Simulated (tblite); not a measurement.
Species: C₅H₁₁F₃N₂P (charge +1).
Z-matrix (Å and degrees, GFN2-xTB geometry), rows numbered from 1:
```
C 
N   1  1.4568
C   2  1.4611  1  113.46
P   2  1.6349  1  123.51  3  -154.01
C   4  1.8109  2  110.52  1   -28.58
N   4  1.6340  2  105.78  1  -154.28
C   4  1.8379  2  115.92  1    95.26
F   7  1.3325  4  117.44  2   118.10
C   7  1.3313  4  119.29  2   -58.97
F   9  1.2974  7  129.82  4   177.96
F   9  1.3280  7  117.52  4    -2.50
H   1  1.0912  2  111.81  3    58.64
H   1  1.0902  2  108.20  3   -60.61
H   1  1.0857  2  110.94  3  -179.54
H   3  1.0900  2  108.71  1    63.73
H   3  1.0887  2  110.22  1  -177.13
H   3  1.0918  2  111.41  1   -55.72
H   5  1.0909  4  107.84  2  -170.84
H   5  1.0875  4  112.41  2    69.09
H   5  1.0906  4  108.81  2   -52.73
H   6  1.0113  4  117.88  2    57.90
H   6  1.0123  4  119.73  2  -156.73
```

All values are computed: GFN2-xTB (tblite) harmonic vibrations without scaling, gas phase. Errors from tens to a few hundred cm⁻¹ against measured bands are possible. One conformer, not necessarily the lowest.

Harmonic wavenumbers (cm⁻¹): 37.8, 60.3, 80.6, 106.6, 140.2, 158.8, 186.1, 195.4, 210.4, 222.0, 243.8, 252.9, 261.5, 283.7, 291.4, 343.4, 357.5, 402.3, 419.4, 464.2, 484.2, 486.5, 628.6, 684.9, 786.7, 797.1, 842.1, 876.1, 958.3, 1000.6, 1016.7, 1033.6, 1075.0, 1113.5, 1173.3, 1179.7, 1239.9, 1275.7, 1311.3, 1387.6, 1391.2, 1394.4, 1409.4, 1421.6, 1446.6, 1457.8, 1470.6, 1482.3, 1740.8, 2983.0, 2989.9, 2991.8, 2992.2, 3014.6, 3016.3, 3024.3, 3029.0, 3063.7, 3389.4, 3426.4.

A = 1188, B = 777.2, C = 661.3 MHz; mass 187.061 u (most abundant isotopes); point group C1, symmetry number 1.

What is the zero-point energy?

½Σν̃ = 35602 cm⁻¹ = 101.79 kcal/mol.

What is S at 400 K and 1 bar for an ideal gas of classical rigid rotors and harmonic oscillators?

Translation 43.07, rotation 31.52, vibration 62.52: S = 137.1 cal/(mol K).

And Cp and H(400 K) − H(0)?

Cp = 64.17 cal/(mol K), of which vibrations give 56.22 (their classical limit is 60 R = 119.2); H(400 K) − H(0) = 15.87 kcal/mol without the zero-point energy, 12.69 from vibrations.

Blend soft modes into free rotors: weight 1/[1 + (100 cm⁻¹/ν̃)⁴] for the oscillator and the rest for a rotor with moment μB/(μ + B), μ = h/(8π²ν), B = 10⁻⁴⁴ kg m². What vibrational entropy results?

58.15 cal/(mol K) in place of 62.52, which changes −T·S at 400 K by +1.75 kcal/mol.

Which modes carry the vibrational entropy at 400 K?

37.8 cm⁻¹: 5.95; 60.3 cm⁻¹: 5.03; 80.6 cm⁻¹: 4.45; 106.6 cm⁻¹: 3.90; 140.2 cm⁻¹: 3.37; 158.8 cm⁻¹: 3.13 cal/(mol K); the other 54 give 36.68 together.

What must be added to the electronic energy to get the Gibbs energy at 400 K and 1 bar?

ZPE + [H(400 K) − H(0)] − T·S = 101.79 + 15.87 − 54.84 = 62.82 kcal/mol.

How do the functions run with temperature in this model?

| T (K) | S (cal/(mol K)) | Cp (cal/(mol K)) | H − H(0) (kcal/mol) | G − H(0) (kcal/mol) | ln q(vib) |
| --- | --- | --- | --- | --- | --- |
| 100 | 77.0 | 26.7 | 1.61 | -6.09 | 2.64 |
| 200 | 100.7 | 42.3 | 5.13 | -15.02 | 7.03 |
| 300 | 120.2 | 53.9 | 9.95 | -26.09 | 11.38 |
| 500 | 152.4 | 72.8 | 22.73 | -53.46 | 19.38 |
| 800 | 190.9 | 90.8 | 47.52 | -105.19 | 29.86 |
| 1000 | 212.0 | 98.6 | 66.50 | -145.53 | 36.03 |

q(vib) and H(0) count from the zero-point level.

Hindered rotation and anharmonicity are outside this model. Other conformers, if any are populated, would add a mixing term that is left out. The structure is chiral; the term R ln 2 for an equal mix with its mirror image is left out.
